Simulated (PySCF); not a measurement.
Precursor series Nb Cl-CH3. All species are isolated molecules in the gas phase. One relaxed conformer stands for each flexible species; it need not be the lowest.

The HOMO from two functionals at the same geometries (BP86-D3(BJ)/def2-SVP), both in PySCF: PBE-D3(BJ)/def2-TZVP and B3LYP-D3(BJ)/def2-TZVP. B3LYP has the VWN-RPA correlation part, as in Gaussian. 

```csv
species,PBE-D3(BJ)/def2-TZVP (eV)
0 of 5 Cl replaced by CH3,-7.85
1 of 5 Cl replaced by CH3 ([Nb(Cl)4(CH3)]),-7.54
2 of 5 Cl replaced by CH3 ([Nb(Cl)3(CH3)2]),-6.82
3 of 5 Cl replaced by CH3 ([Nb(Cl)2(CH3)3]),-6.68
4 of 5 Cl replaced by CH3 ([Nb(Cl)(CH3)4]),-6.35
```

Question: What does B3LYP-D3(BJ)/def2-TZVP give for each?

Answer: 
- 0 of 5 Cl replaced by CH3: -8.92
- 1 of 5 Cl replaced by CH3 ([Nb(Cl)4(CH3)]): -8.63
- 2 of 5 Cl replaced by CH3 ([Nb(Cl)3(CH3)2]): -7.89
- 3 of 5 Cl replaced by CH3 ([Nb(Cl)2(CH3)3]): -7.75
- 4 of 5 Cl replaced by CH3 ([Nb(Cl)(CH3)4]): -7.41
Over these rows, drawn at random from the members with no instability flagged (it was tested for open shells, ions and some series alone), PBE minus B3LYP-D3(BJ): mean +1.07 eV, from +1.05 eV to +1.09 eV.
